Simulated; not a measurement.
`[SiH3]BB1CC1` + `[NH2][InH][OH]` → `[OH][InH][NH][SiH3]` + `BB1CC1`  (cleavage of the Si–B bond)

Computed with an electronic-structure code on PBE0-D4/def2-TZVP structures; ΔE is electronic, products minus reactants. CCSD(T)/CBS adds triple-zeta CCSD(T) − MP2 to the extrapolated MP2 energy (def2 sets, frozen cores). DFT in def2-TZVPP. Elements past krypton have def2 core potentials. For In outer-core shells are correlated without core-valence functions, which leaves a few kJ/mol of doubt a bond. One conformer a species, not always the lowest.

`[SiH3]BB1CC1`:

Cartesian coordinates in Å:
```
Si 0.292 2.187 -0.710
B -0.869 0.989 0.426
B -0.415 -0.517 0.423
C 0.540 -1.653 0.913
C -0.336 -1.919 -0.261
H 1.412 1.474 -1.386
H -0.536 2.833 -1.769
H 0.886 3.265 0.133
H -1.786 1.496 1.000
H 0.297 -2.117 1.864
H 1.604 -1.506 0.755
H -1.195 -2.572 -0.136
H 0.106 -1.960 -1.251
```

`[NH2][InH][OH]`:

Z-matrix (Å, degrees):
```
N
In 1 2.003
H 1 1.007 2 120.9
H 1 1.009 2 117.7 3 -140.7
O 2 1.990 1 107.5 3 159.0
H 2 1.701 1 129.7 3 -26.0
H 5 0.959 2 113.7 1 175.5
```

`[OH][InH][NH][SiH3]`:

```xyz
10

O     1.366   -2.592    1.155
In    1.183   -1.086   -0.125
N    -0.407    0.090    0.316
Si   -0.934    1.493   -0.518
H     0.692   -2.603    1.837
H     2.276   -0.894   -1.400
H    -0.943   -0.192    1.125
H     0.004    1.695   -1.657
H    -2.318    1.367   -1.062
H    -0.918    2.721    0.329
```

`BB1CC1`:

Z-matrix (Å, degrees):
```
C
B 1 1.556
C 1 1.495 2 61.3
H 1 1.086 2 117.4 3 109.7
H 1 1.086 2 117.3 3 -109.7
B 2 1.597 1 151.2 3 180.0
H 3 1.086 1 118.9 2 107.2
H 3 1.086 1 118.9 2 -107.2
H 6 1.199 2 121.7 1 -90.0
H 6 1.199 2 121.7 1 90.0
```

```tsv
level	ΔE (kcal/mol)
PBE-D4	-8.7
r2SCAN-D4	-11.9
r2SCAN	-12.0
CCSD/def2-TZVPP	-15.4
```

(1) What does CCSD(T)/CBS give? (Estimate.)

Largest T1 diagnostic among the species: 0.016.

Answers

(1) The program gave: -14.6 kcal/mol. The listed levels differ from it by 5.9, 2.7, 2.6, -0.8 kcal/mol.

In def2-TZVPP, CCSD(T) changes the Hartree–Fock value by +5.8 kcal/mol (the triples alone add +0.9 kcal/mol) and MP2 changes it by +4.0 kcal/mol. From PBE to PBE0 (25 % exact exchange), in def2-TZVPP and without D4, ΔE moves by −2.3 kcal/mol.

CCSD(T)/CBS has its own doubt, a few kJ/mol and more with outer-core shells, so smaller differences from it don't rank the levels.

Wall times of runs on species here (7 to 13 atoms): PBE-D4/def2-TZVPP single point (4 runs), 1.7 to 2.8 s each on 2 to 4 threads; PBE0-D4/def2-TZVPP single point (4 runs), 1.7 to 3 s each on 2 to 4 threads; r2SCAN-D4/def2-TZVPP single point (4 runs), 2.5 to 4.9 s each on 2 to 4 threads; PBE0-D4/def2-TZVP relaxation (4 runs), 15 to 40 s each on 2 to 4 threads; CCSD(T)/def2-TZVPP single point (4 runs), 2.1 s to 2.7 min each on 2 to 4 threads, plus one NVIDIA H100 GPU for one of the runs; PBE0-D4/def2-TZVP vibrational analysis (3 runs), 55 s to 2.3 min each on 2 to 4 threads. They ran on various AMD EPYC, Arm Neoverse and Intel Xeon processors. The hosts and some GPUs were shared with other jobs. The program was a development build.
